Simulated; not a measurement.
Reactions of `C=[N][SnH]([CH3])[OH]`.

Isolated molecules relaxed with PBE0-D4/def2-TZVP; ΔE leaves out vibrations. CBS: MP2 limit from def2 TZ/QZ plus the TZ coupled-cluster correction, frozen cores. This one scheme is used for every species. DFT in def2-TZVPP. Elements past krypton have def2 core potentials. For Br, In, Sn outer-core shells are correlated without core-valence functions, which leaves a few kJ/mol of doubt a bond. Scalar relativity is left out up to krypton. One conformer a species, not always the lowest.

| reaction | CCSD(T)/CBS(def2) (kJ/mol) |
| --- | --- |
| `C=[N][SnH]([CH3])[OH]` + H₂ → `C=[N][SnH2][CH3]` + H₂O | 13 |
| `C=[N][SnH]([CH3])[OH]` + H₂O → `[CH3][SnH]([OH])[OH]` + `C=N` | ? |
| `C=[N][SnH]([CH3])[OH]` + H–F → `[CH3][SnH]([OH])[F]` + `C=N` | -65 |
| `C=[N][SnH]([CH3])[OH]` + CH₃OH → `C[O][SnH]([CH3])[OH]` + `C=N` | -26 |
| `C=[N][SnH]([CH3])[OH]` → `C=N` + `[CH3][Sn][OH]` | 24 |
| `C=[N][SnH]([CH3])[OH]` → `[CH3][SnH2][O]C=N` | ? |
| `C=[N][SnH]([CH3])[OH]` + NH₃ → `[CH3][SnH]([NH2])[OH]` + `C=N` | ? |
| `C=[N][SnH]([CH3])[OH]` → `C[NH][SnH2][CH]=O` | 135 |
| `C=[N][SnH]([CH3])[OH]` + HBr → `[CH3][SnH]([OH])[Br]` + `C=N` | -117 |
| `C=[N][SnH]([CH3])[OH]` + `[Br][InH2]` → `[CH3][SnH]([OH])[Br]` + `C=[N][InH2]` | 36 |

Question: Fill in the missing values. (Best estimate.)

Answer: the program gave: `C=[N][SnH]([CH3])[OH]` + H₂O → `[CH3][SnH]([OH])[OH]` + `C=N`: -28.5 kJ/mol; `C=[N][SnH]([CH3])[OH]` → `[CH3][SnH2][O]C=N`: +11.7 kJ/mol; `C=[N][SnH]([CH3])[OH]` + NH₃ → `[CH3][SnH]([NH2])[OH]` + `C=N`: -0.1 kJ/mol.

Largest T1 diagnostic: 0.016, for `[CH3][Sn][OH]`.

Wall-clock times of runs on species here (2 to 13 atoms): PBE0-D4/def2-TZVPP single point (19 runs), 0.05 to 47 s each on 2 to 4 threads, plus one NVIDIA H100 GPU for one of the runs; PBE0-D4/def2-TZVP relaxation (19 runs), 0.15 s to 4.6 min each on 2 to 4 threads, plus one NVIDIA H100 GPU for one of the runs. They ran on various AMD EPYC, Arm Neoverse and Intel Xeon processors (where recorded). Some hosts and some GPUs were shared, and the program was a development build.
